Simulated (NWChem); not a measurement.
```csv
,SMILES,formula,geometry optimised at
A,[NH]=[Mo]([OH])(=[S])[SH],MoNH3S2O,PBE0/def2-SVP
B,[F][Pb][F],"PbF2, singlet",PBE0/def2-SVP
C,[CH3][Bi]([CH3])[CH3],C3H9Bi,PBE0/def2-SVP
D,[F][Ba][F],BaF2,PBE-D3(BJ)/def2-SVP
```

Rank by dipole moment, lowest first, as NWChem gives it at Hartree-Fock/def2-SVP; def2 core potentials past Kr. Flexible species stand in one conformer each, which need not be the lowest.

C (0.27 D), A (2.49 D), B (5.56 D), D (8.56 D)
